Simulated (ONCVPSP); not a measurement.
PBE ONCV dataset for phosphorus, scalar-relativistic all-electron reference.

Input for ONCVPSP 4.0.1:

```
# ATOM AND REFERENCE CONFIGURATION
# atsym  z   nc   nv     iexc    psfile
  P 15.00    3    2        4      upf
#
#   n    l    f
    1    0    2.00
    2    0    2.00
    2    1    6.00
    3    0    1.75
    3    1    3.25
#
# PSEUDOPOTENTIAL AND OPTIMIZATION
# lmax
    1
#
#   l,   rc,      ep,       ncon, nbas, qcut
    0    1.50    0.00    4    8    5.00
    1    1.25    0.00    4    8    6.90
#
# LOCAL POTENTIAL
# lloc, lpopt,  rc(5),   dvloc0
    4    1    0.90    0.00
#
# VANDERBILT-KLEINMAN-BYLANDER PROJECTORs
# l, nproj, debl
    0    2    3.60
    1    2    1.40
#
# MODEL CORE CHARGE
# icmod, fcfact, rcfact
    0    0.00    0.00
#
# LOG DERIVATIVE ANALYSIS
# epsh1, epsh2, depsh
   -2.00    5.00    0.02
#
# OUTPUT GRID
# rlmax, drl
    6.00    0.01
#
# TEST CONFIGURATIONS
# ncnf
    4
# nvcnf
#   n    l    f
    2
    3    0    2.00
    3    1    3.00
#
    2
    3    0    2.00
    3    1    2.00
#
    2
    3    0    2.00
    3    1    1.00
#
    2
    3    0    2.00
    3    1    2.50
#
```

Command:

```bash
oncvpsp.x < P.dat > P.out
```

The program printed (shortened: citation, most of the input echo, consistency checks and plot data are left out):

```
ONCVPSP  (Optimized Norm-Conservinng Vanderbilt PSeudopotential)
scalar-relativistic version 4.0.1

#   n    l    f        energy (Ha)
    1    0    2.00    -7.6606774E+01
    2    0    2.00    -6.4085106E+00
    2    1    6.00    -4.5893940E+00
    3    0    1.75    -5.2008101E-01
    3    1    3.25    -2.0773333E-01

Reference configufation results
  iterations    27
  all-electron total energy (Ha)   -3.41824226D+02

Begin loop to  construct optimized pseudo wave functions
and semi-local pseudopoentials for all angular momenta

   Wellstate for l =  0  n =  5
     eigenvalue =   3.0799
     asymptotic potential =   3.5799
     half-point radius =  3.0341

Calculating optimized projector #   1

 for l=   0

    Fraction of norm inside rc  0.324300
    Optimizing pswf for qcut=   5.00 a_B^-1,  ecut=  12.50 Ha
    Residual kinetic energy error=  1.61D-04 Ha

    Energy error per electron        Cutoff
         Ha          eV             Ha
         0.01000     0.27211        7.19
         0.00100     0.02721       10.35
         0.00010     0.00272       14.03
         0.00001     0.00027       38.16

Calculating optimized projector #   2

 for l=   0

    Fraction of norm inside rc  0.099298
    Optimizing pswf for qcut=   5.00 a_B^-1,  ecut=  12.50 Ha
    Residual kinetic energy error=  1.33D-03 Ha

    Energy error per electron        Cutoff
         Ha          eV             Ha
         0.01000     0.27211       10.20
         0.00100     0.02721       13.65
         0.00010     0.00272       87.51
         0.00001     0.00027      107.86

   Wellstate for l =  1  n =  4
     eigenvalue =   1.1923
     asymptotic potential =   1.6923
     half-point radius =  3.1787

Calculating optimized projector #   1

 for l=   1

    Fraction of norm inside rc  0.102508
    Optimizing pswf for qcut=   6.89 a_B^-1,  ecut=  23.72 Ha
    Residual kinetic energy error=  1.17D-03 Ha

    Energy error per electron        Cutoff
         Ha          eV             Ha
         0.01000     0.27211        3.52
         0.00100     0.02721       25.29
         0.00010     0.00272      120.46
         0.00001     0.00027      143.15

Calculating optimized projector #   2

 for l=   1

    Fraction of norm inside rc  0.117466
    Optimizing pswf for qcut=   6.89 a_B^-1,  ecut=  23.72 Ha
    Residual kinetic energy error=  1.08D-02 Ha

    Energy error per electron        Cutoff
         Ha          eV             Ha
         0.01000     0.27211       24.60
         0.00100     0.02721      138.08
         0.00010     0.00272      175.19
         0.00001     0.00027      228.88

Construct Vanderbilt / Kleinmman-Bylander projectors

B matrix Hermiticity error, ll=   0
   1   2   -2.0428E-04

  Orthonormal projector coefficients  8.8743E+00  9.5200E-01

B matrix Hermiticity error, ll=   1
   1   2    5.1672E-05

  Orthonormal projector coefficients -2.1432E+01  2.7205E+00

Pseudoatom total energy   -6.324593

Diagnostic tests using Vanderbilt-Kleinman-Bylander pseudopotentials
  1 or more projectors used as specified by nproj input data

   l    rcore       rmatch      e in        delta e   norm test  slope test

   0   1.5082044   1.5539967  -0.5200810  -0.0000031   1.0000279   0.9998663
   0   1.5082044   1.5539967   3.0799190   0.0000027   1.0003177   1.0003177

   1   1.2529184   1.2909597  -0.2077333   0.0000073   1.0000431   1.0000356
   1   1.2529184   1.2909597   1.1922667   0.0000322   1.0001292   1.0001292

 Testing for bound ghosts
   n   l    E NL Schr. Eq   E Basis Diag.   E Cutoff

   1   0       -0.520084       -0.510776    114.49

       1                       -3.130214    190.80  WARNING - GHOST(-)
   2   1       -0.207726       -0.117442    190.80

 Testing for highly-localized positive-energy ghosts
       l    <radius>/rc     E Basis Diag.   E Cutoff

       0        0.418859        5.611615    114.49  WARNING - GHOST(+)

Test configuration 0

   n   l     f        eae           eps        diff
   1   0  2.0000  -76.60677396
   2   0  2.0000   -6.40851063
   2   1  6.0000   -4.58939403
   3   0  1.7500   -0.52008101   -0.52008409   -3.07D-06
   3   1  3.2500   -0.20773333   -0.20772603    7.30D-06

    Total energies and differences
      AE_ref= -3.41824226D+02  AE_tst= -3.41824226D+02  dif=  0.00D+00
      PS_ref= -6.32459308D+00  PS_tst= -6.32459308D+00  dif=  6.22D-15
      PSP excitation error= -6.22D-15

Test configuration 1

   n   l     f        eae           eps        diff
   1   0  2.0000  -76.59189075
   2   0  2.0000   -6.39406272
   2   1  6.0000   -4.57504848
   3   0  2.0000   -0.51336413   -0.51343215   -6.80D-05
   3   1  3.0000   -0.20237180   -0.20235234    1.95D-05

    Total energies and differences
      AE_ref= -3.41824226D+02  AE_tst= -3.41902143D+02  dif= -7.79D-02
      PS_ref= -6.32459308D+00  PS_tst= -6.40252380D+00  dif= -7.79D-02
      PSP excitation error=  1.42D-05

Test configuration 2

   n   l     f        eae           eps        diff
   1   0  2.0000  -76.99054902
   2   0  2.0000   -6.78485345
   2   1  6.0000   -4.96658816
   3   0  2.0000   -0.85579034   -0.85590576   -1.15D-04
   3   1  2.0000   -0.52239719   -0.52238695    1.02D-05

    Total energies and differences
      AE_ref= -3.41824226D+02  AE_tst= -3.41544589D+02  dif=  2.80D-01
      PS_ref= -6.32459308D+00  PS_tst= -6.04495857D+00  dif=  2.80D-01
      PSP excitation error=  2.72D-06

Test configuration 3

   n   l     f        eae           eps        diff
   1   0  2.0000  -77.48150135
   2   0  2.0000   -7.25895834
   2   1  6.0000   -5.44219278
   3   0  2.0000   -1.24787342   -1.24771005    1.63D-04
   3   1  1.0000   -0.89209700   -0.89184268    2.54D-04

    Total energies and differences
      AE_ref= -3.41824226D+02  AE_tst= -3.40840950D+02  dif=  9.83D-01
      PS_ref= -6.32459308D+00  PS_tst= -5.34137178D+00  dif=  9.83D-01
      PSP excitation error=  5.54D-05

Test configuration 4

   n   l     f        eae           eps        diff
   1   0  2.0000  -76.77876559
   2   0  2.0000   -6.57800579
   2   1  6.0000   -4.75928111
   3   0  2.0000   -0.67726367   -0.67736851   -1.05D-04
   3   1  2.5000   -0.35518017   -0.35517321    6.96D-06

    Total energies and differences
      AE_ref= -3.41824226D+02  AE_tst= -3.41763421D+02  dif=  6.08D-02
      PS_ref= -6.32459308D+00  PS_tst= -6.26380017D+00  dif=  6.08D-02
      PSP excitation error=  1.23D-05
```

Note: ghosts flagged at negative energy: p at -85.2 eV; GHOST(+) flagged for s at 152.7 eV. A true bound ghost makes a file unfit for plane-wave use.

The run took about 5 s on one core of a shared server CPU.
